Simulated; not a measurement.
Isoelectronic series with 13 electrons, all held in the configuration [Ne] 3s2 3p1, which need not be the ground one along the series. All-electron calculation, non-relativistic Kohn-Sham, PBE, spin-polarised, spherical densities, point nucleus; open shells are filled with parallel spins first (spin-orbit coupling, left out, can overturn this in heavy ions). Program: a radial shooting solver on a logarithmic mesh with Libxc functionals. Total energies (hartree) and screening constants sigma, defined by e = -(Z - sigma)^2 / (2 n^2) hartree (* marks an orbital that is empty in some or all of the ions):

ion     E (hartree)  3d up*  3p down*  3p up  3s down  3s up
Db92+   -22691.4482  10.964    10.000  9.925    9.302  9.228
Sg93+   -23136.9737  10.963     9.999  9.924    9.301  9.227
Bh94+   -23586.8325  10.962     9.998  9.923    9.300  9.226
Hs95+   -24041.0246  10.961     9.998  9.922    9.299  9.225
Mt96+   -24499.5501  10.960     9.997  9.921    9.299  9.224
Ds97+   -24962.4090  10.959     9.996  9.921    9.298  9.224
Rg98+   -25429.6012  10.958     9.995  9.920    9.297  9.223
Cn99+   -25901.1267  10.957     9.995  9.919    9.296  9.222
Fl101+  -26857.1779  10.956     9.993  9.918    9.295  9.221
Mc102+  -27341.7035  10.955     9.992  9.917    9.294  9.220
Lv103+  -27830.5625  10.954     9.992  9.916    9.293  9.219
Ts104+  -28323.7548  10.953     9.991  9.916    9.293  9.219
Og105+  -28821.2804  10.952     9.990  9.915    9.292  9.218

Run times: 13 timed runs behind this took 0.13 to 0.14 s of wall time each (median 0.14 s), on one thread (processor not recorded).
